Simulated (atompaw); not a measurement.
**Pseudopotential generation for lutetium: PAW (atompaw), PBE, scalar-relativistic.**

atompaw 4.2.0.5 was run on this input:

```
Lu 71
GGA-PBE scalarrelativistic loggrid 2001 logderivrange -7 5 301
6 6 5 4 0 0
6 0 1
6 1 1
5 2 1
0 0 0
c
c
c
c
v
v
c
c
c
v
v
c
c
v
v
3
2.95 2.75 2.90 1.70
n
n
y
0.1
n
y
0.2
n
custom rrkj gramschmidtortho sinc
4 1 troulliermartins
2.00
2.45
1.60
2.95
2.95
2.95
1.25
1.25
PWSCFOUT
UPFDX 0.0125d0 UPFXMIN -7.d0 UPFZMESH 71.d0
END
```

Command:

```bash
atompaw < Lu.input > Lu.log
```

The program printed (summary file):

```
Completed calculations for Lu (AE)

 Exchange-correlation type: GGA, Perdew-Burke-Ernzerhof

 Radial integration grid is logarithmic
 r0 =   9.6007809E-05 h =   6.8165544E-03   n =      2001 rmax =   8.0000000E+01

 Scalar relativistic calculation

 AEatom converged in  55 iterations
   nz     =  71.00
   delta  =       4.358279998333E-15

 All Electron Orbital energies:
  n  l      occupancy      energy
  1  0      2.0000000E+00 -4.6486445E+03
  2  0      2.0000000E+00 -7.9139107E+02
  3  0      2.0000000E+00 -1.7942983E+02
  4  0      2.0000000E+00 -3.5805428E+01
  5  0      2.0000000E+00 -4.5956323E+00
  6  0      1.0000000E+00 -4.0452697E-01
  2  1      6.0000000E+00 -6.9616132E+02
  3  1      6.0000000E+00 -1.5085778E+02
  4  1      6.0000000E+00 -2.6432273E+01
  5  1      6.0000000E+00 -2.4341964E+00
  6  1      1.0000000E+00 -1.4565650E-01
  3  2      1.0000000E+01 -1.1658181E+02
  4  2      1.0000000E+01 -1.4212137E+01
  5  2      1.0000000E+00 -2.0904611E-01
  4  3      1.4000000E+01 -8.1399860E-01

 Total energy
   Total                    :   -29126.43761627109780

 ---
 Completed calculations for Lu (SC)

 Exchange-correlation type: GGA, Perdew-Burke-Ernzerhof

 Radial integration grid is logarithmic
 r0 =   9.6007809E-05 h =   6.8165544E-03   n =      2001 rmax =   8.0000000E+01

 Scalar relativistic calculation

 SCatom converged in   4 iterations
   nz     =  71.00
   delta  =       4.726954363331E-16

 Valence Electron Orbital energies:
  n  l      occupancy      energy
   5  0      2.0000000E+00 -4.5956323E+00
   6  0      1.0000000E+00 -4.0452697E-01
   5  1      6.0000000E+00 -2.4341964E+00
   6  1      1.0000000E+00 -1.4565650E-01
   5  2      1.0000000E+00 -2.0904611E-01
   4  3      1.4000000E+01 -8.1399860E-01

 Total energy
   Total                    :   -29126.43761623492173
   Valence                  :    -1079.57631686735908

 PAW parameters:
       lmax =            3
         rc =    2.9528859417538422
        irc =         1517
   rc_shape =    2.7583016320216522
    rc_vloc =    2.9129007975864289
    rc_core =    1.6999827553452056
   Vloc: Norm-conserving Troullier-Martins with l= 4;e=   1.0000E+00
   Projector type: RRKJ pseudization + Gram-Schmidt ortho.
   Sinc^2 compensation charge shape zeroed at   2.7583E+00

 Number of basis functions     8
 No.   n  nodes  l      Energy         Cp coeff         Occ
  1    5    4    0   -0.4595632E+01  0.1000000E+01  0.2000000E+01
  2    6    5    0   -0.4045270E+00  0.9748528E+00  0.1000000E+01
  3    5    3    1   -0.2434196E+01  0.1000000E+01  0.6000000E+01
  4    6    4    1   -0.1456565E+00  0.9950569E+00  0.1000000E+01
  5    5    2    2   -0.2090461E+00  0.1000000E+01  0.1000000E+01
  6  999    3    2    0.1000000E+00  0.4636715E-01  0.0000000E+00
  7    4    0    3   -0.8139986E+00  0.1000000E+01  0.1400000E+02
  8  999    1    3    0.2000000E+00  0.5565259E-01  0.0000000E+00

 Eigenvalues of overlap operator (in the basis of projectors):
    1        3.68526970E-01
    2        4.22529925E-01
    3        5.97006743E-01
    4        7.44210167E+00
    5        1.31427017E+01
    6        3.40217391E+01
    7        3.94273588E+02
    8        5.38224806E+02

 Orbital leakage outside PAW augmentation regions
   orb  is_core?  %out_of_sphere
   1 0    T           0.00
   2 0    T           0.00
   3 0    T           0.00
   4 0    T           0.00
   5 0    F           0.09
   6 0    F          65.67
   2 1    T           0.00
   3 1    T           0.00
   4 1    T           0.00
   5 1    F           0.88
   6 1    F          90.10
   3 2    T           0.00
   4 2    T           0.00
   5 2    F          34.83
   4 3    F           0.20

 Summary of PAW energies
   Total valence energy     :  -1079.57631655355726
   Smooth energy            :     54.33661991445422
   One center               :  -1133.91293646801159
   Smooth kinetic           :    119.20143103021739
   Vloc energy              :    -44.32207460060241
   Smooth exch-corr         :    -23.65209587087972
   One-center xc            :   -576.53880116558855
```

The run took about 41 s on one core of a shared server CPU.
